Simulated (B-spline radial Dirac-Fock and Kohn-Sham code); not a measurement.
How the levels of nobelium move as electrons are removed

The computed values come from a radial B-spline solver: Dirac-Fock ΔSCF + Breit + QED. Each ion is free and in its tabulated ground configuration. The model has no electron correlation.

Reference: No⁸⁵⁺, [Ne] 3s2 3p5, with K (1s) 157563.2 eV, L1 (2s) 37286.7 eV, L2 (2p1/2) 36395.3 eV, M1 (3s) 14715.7 eV, M2,3 (3p) 13195.8 eV. Shifts from it, in eV (a dash: the subshell is empty, belongs to an open shell averaged over j, or its hole state is left out as unreliable):

| ion | configuration | K (1s) | L1 (2s) | L2 (2p1/2) | M1 (3s) | M2,3 (3p) |
| --- | --- | --- | --- | --- | --- | --- |
| No⁸⁶⁺ | [Ne] 3s2 3p4 | +314.3 | +259.2 | +267.2 | +180.7 | +192.4 |
| No⁸⁷⁺ | [Ne] 3s2 3p3 | +630.9 | +520.0 | – | +362.3 | +386.0 |
| No⁸⁸⁺ | [Ne] 3s2 3p2 | +950.0 | +782.5 | +805.5 | +544.9 | +580.6 |
| No⁸⁹⁺ | [Ne] 3s2 3p1 | ? | ? | ? | ? | ? |
| No⁹⁰⁺ | [Ne] 3s2 | +1595.4 | +1312.4 | +1352.1 | +912.9 | – |

Q: Give the missing shifts for No⁸⁹⁺.

A: K (1s) +1271.5, L1 (2s) +1046.6, L2 (2p1/2) +1078.0, M1 (3s) +728.4, M2,3 (3p) +776.2 (eV).
